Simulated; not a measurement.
Lr21+, 82 electrons, occupied as [Hg] 5f2 (the NIST ground configuration).

All-electron calculation, scalar-relativistic Kohn-Sham, LDA (Slater exchange, Perdew-Wang correlation), spin-unpolarised, spherical densities, finite nucleus; Fermi nuclear charge, rms radius 5.95 fm (estimated from 0.836 A^(1/3) + 0.57 fm). Program: a radial shooting solver on a logarithmic mesh with Libxc functionals.

Energy parts (hartree):
| part | energy |
|---|---|
| total | -37324.3054 |
| kinetic | 46418.3686 |
| electron-nucleus | -95302.5686 |
| Hartree | 12103.0904 |
| exchange-correlation | -543.1957 |

Orbitals (lengths in bohr, moments of r in powers of bohr; r(90%) holds 90 % of the orbital's charge):
orbital	occ.	eigenvalue (hartree)	<1/r>	<r^2>	<r^4>	r(90%)
1s	2	-5664.470	152.9	0.0001871	1.047e-07	0.0215
2s	2	-1123.253	36.11	0.002751	0.00001347	0.0754
2p	6	-894.0095	27.98	0.002642	0.00001405	0.0761
3s	2	-307.1578	13.13	0.01770	0.0004740	0.183
3p	6	-245.0824	10.90	0.02000	0.0006256	0.196
3d	10	-200.3680	9.952	0.01685	0.0004923	0.186
4s	2	-96.34252	5.773	0.07958	0.009018	0.379
4p	6	-76.10666	4.900	0.09621	0.01338	0.419
4d	10	-59.05208	4.417	0.1035	0.01622	0.442
4f	14	-42.20224	4.083	0.09568	0.01556	0.439
5s	2	-35.83987	2.745	0.3086	0.1310	0.738
5p	6	-29.01301	2.347	0.3899	0.2107	0.832
5d	10	-22.73188	2.050	0.4810	0.3275	0.932
6s	2	-17.41728	1.440	1.027	1.404	1.33
5f	2	-16.61842	1.743	0.6165	0.5615	1.07

The highest occupied level is 5f at -452.21 eV. Summed over all electrons, <r^2> = 14.51 bohr^2, which gives a Langevin (diamagnetic) susceptibility term of -11.5 x 10^-6 cm^3/mol. The density falls to 0.001 e/bohr^3 at r = 1.88 bohr. The electron density at the nucleus is 1.774e+07 e/bohr^3 (large components only).

The run behind this took 0.14 s of wall time on one thread (processor not recorded).
